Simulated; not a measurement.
Molecule: MoO₂F, net charge 0, doublet state. 
Structure (B3LYP-D3(BJ)/def2-TZVP minimum search):
```
Mo
O 1 1.6863
O 1 1.6863 2 110.58
F 1 1.8676 2 118.91 3 142.88
```
Charge 0, spin multiplicity 2.

Property: vertical electron affinity (to the singlet state of charge -1; a negative value means that the extra electron is unbound and the number depends on the basis; each state is the SCF solution reached for its spin; the UHF <S^2> is 1.50 for the doublet (pure: 0.75); for the singlet the Hartree-Fock reference is unstable and T1 is 0.035; for the doublet T1 is 0.075), in eV. Frozen core in correlated methods unless marked; unrestricted references for open shells; no spin-orbit coupling. The frozen core is the preceding noble-gas configuration, with the filled d and f shells of earlier blocks. In def2 rows, elements after Kr have scalar-relativistic effective core potentials. Anions need diffuse functions: plain sets have none, and the def2-D sets add few, on some elements no p functions. CBS marks a two-point X^-3 extrapolation of the correlation energy; Hartree-Fock from the larger set.

```tsv
level	program	vertical electron affinity (eV)
HF/def2-SVPD	unnamed code	1.35
HF/def2-TZVPPD	unnamed code	1.27
HF/def2-QZVPPD	unnamed code	1.27
SVWN5/def2-TZVPD	unnamed code	2.17
PBE/def2-TZVPD	unnamed code	1.87
r2SCAN/def2-TZVPD	unnamed code	1.82
B3LYP/def2-TZVPD	unnamed code	2.13
PBE0/def2-TZVPD	unnamed code	1.97
BHLYP/def2-TZVPD	unnamed code	…
CAM-B3LYP/def2-TZVPD	unnamed code	2.20
wB97M-V/def2-TZVPD	unnamed code	2.17
wB97X-V/def2-TZVPD	unnamed code	…
wB97X/def2-TZVPD	unnamed code	…
B2PLYP/def2-TZVPD	unnamed code	…
MP2/def2-SVPD	unnamed code	3.75
RI-MP2/CBS(def2-TZVPPD,def2-QZVPPD)	unnamed code	3.75
SCS-MP2/def2-SVPD	unnamed code	…
CCSD/def2-SVPD	unnamed code	1.91
CCSD(T)/def2-SVPD	unnamed code	2.04
```

Task: Fill in the missing entries.

Result: 
- BHLYP/def2-TZVPD, vertical electron affinity (eV): 2.15
- wB97X-V/def2-TZVPD, vertical electron affinity (eV): 2.11
- wB97X/def2-TZVPD, vertical electron affinity (eV): 2.23
- B2PLYP/def2-TZVPD, vertical electron affinity (eV): 1.84
- SCS-MP2/def2-SVPD, vertical electron affinity (eV): 3.86
